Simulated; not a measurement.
Species: H3GaS3, SMILES `[SH][Ga]([SH])[SH]` (charge 0, multiplicity 1), formula H3GaS3.

How many basis functions does frozen-core CCSD(T)/cc-pVTZ // B3LYP-D3(BJ)/def2-TZVP use, how many core orbitals are frozen, and how many electrons are correlated?

187 basis functions and 24 frozen orbitals, which leaves 34 correlated electrons (filled d shells below the valence shell are correlated). Core time is of the order of minutes.
